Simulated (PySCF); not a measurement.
Screening by computed properties: pick the candidate that meets the target.

All species are isolated and taken at one optimised geometry, non-relativistic unless stated; the electronic structure was computed with PySCF and density fitting.

Dipoles, sizes and rotational constants follow the conformer. The torsions of the flexible species, by atom-mapped SMILES:
- `[CH3:1][CH2:2][CH2:3][SiH2:4][CH2:5][N:6]([CH3:7])[SiH3:8]`: C1–C2–C3–Si4 -61°, C2–C3–Si4–C5 -161°, C3–Si4–C5–N6 159°, Si4–C5–N6–C7 67°
- `[CH3:1]/[C:2]([CH2:3][C:4]#[N:5])=[C:6](/[C:7]#[N:8])[C:9]([F:10])([F:11])[F:12]`: C1–C2–C3–C4 -61°, C2–C6–C9–F10 63°
- `[CH3:1][CH2:2][CH2:3][C:4]1=[CH:5][CH:6]=[CH:7][CH+:8][CH2:9]1`: C1–C2–C3–C4 68°, C2–C3–C4–C5 77°
- `[CH:1]#[C:2][CH2:3][n:4]1[n:5][c:6]([CH3:7])[c:8]([F:9])[n:10]1`: C2–C3–N4–N5 -88°
- `[CH3:1][CH2:2][CH2:3][N:4]([NH2:5])[CH:6]([CH3:7])[CH3:8]`: C1–C2–C3–N4 -60°, C2–C3–N4–N5 -75°, C3–N4–C6–C7 -168°, H–N5–N4–C3 78°, H–N5–N4–C3 -42°
- `[CH3:1][CH2:2][N:3]([CH3:4])[N:5]([CH3:6])[CH2:7][CH3:8]`: C1–C2–N3–C4 170°, C2–N3–N5–C6 -84°, N3–N5–C7–C8 -57°
- `[CH3:1][N+:2]([CH3:3])([CH3:4])[CH2:5][c:6]1[cH:7][cH:8][cH:9][s:10]1`: C1–N2–C5–C6 60°, N2–C5–C6–C7 93°
- `[CH3:1][CH2:2][N:3]([CH3:4])[NH:5][CH:6]([CH3:7])[CH3:8]`: C1–C2–N3–C4 174°, C2–N3–N5–C6 151°, N3–N5–C6–C7 -61°

**Question.** Wanted: HOMO–LUMO gap between 7 eV and 7.5 eV (PBE0/pcSseg-1) and smallest rotational constant below 1 GHz (GFN2-xTB), at GFN2-xTB geometries. Which candidate meets both?
A. `CCCN(N)C(C)C`
B. `N#CC/C(=C(/C(F)(F)F)C#N)C`
C. `C#CCN1N=C(C)C(F)=N1`
D. `C1=CC=C(CCC)C[CH+]1`
E. `C(C)N(C)N(C)CC`
F. `CCC[SiH2]CN(C)[SiH3]`
G. `C[N+](C)(C)Cc1cccs1`

**Answer.** C. Computed values:
```csv
species,HOMO–LUMO gap,smallest rotational constant
C1=CC=C(CCC)C[CH+]1,4.43 eV,0.954 GHz
C[N+](C)(C)Cc1cccs1,6.11 eV,0.659 GHz
N#CC/C(=C(/C(F)(F)F)C#N)C,6.21 eV,0.519 GHz
CCC[SiH2]CN(C)[SiH3],6.61 eV,0.452 GHz
C#CCN1N=C(C)C(F)=N1,7.12 eV,0.740 GHz
CCCN(N)C(C)C,7.39 eV,1.099 GHz
C(C)N(C)N(C)CC,7.53 eV,1.403 GHz
```

**Question.** Wanted: dipole moment below 1.1 D (PBE0/pcSseg-1) and HOMO energy above -8 eV (PBE0/pcSseg-1), at GFN2-xTB geometries. Which candidate meets both?
A. `C/C(CC#N)=C(/C#N)C(F)(F)F`
B. `n1n(nc(C)c1F)CC#C`
C. `CCN(C)NC(C)C`
D. `CCC[SiH2]CN(C)[SiH3]`

**Answer.** D. Computed values:
```
                  species  dipole moment  HOMO energy
     CCC[SiH2]CN(C)[SiH3]         0.93 D     -6.04 eV
             CCN(C)NC(C)C         1.35 D     -6.39 eV
        n1n(nc(C)c1F)CC#C         1.52 D     -7.43 eV
C/C(CC#N)=C(/C#N)C(F)(F)F         4.12 D     -8.82 eV
```

Timing: 8 timed runs behind this (PBE0/pcSseg-1 NMR shielding; inputs of 16 to 25 atoms) needed 21 s to 3 min of wall time each (median 51 s), on one thread of various AMD EPYC, Arm Neoverse and Intel Xeon processors (where recorded). Some hosts were shared, so the times are rough.
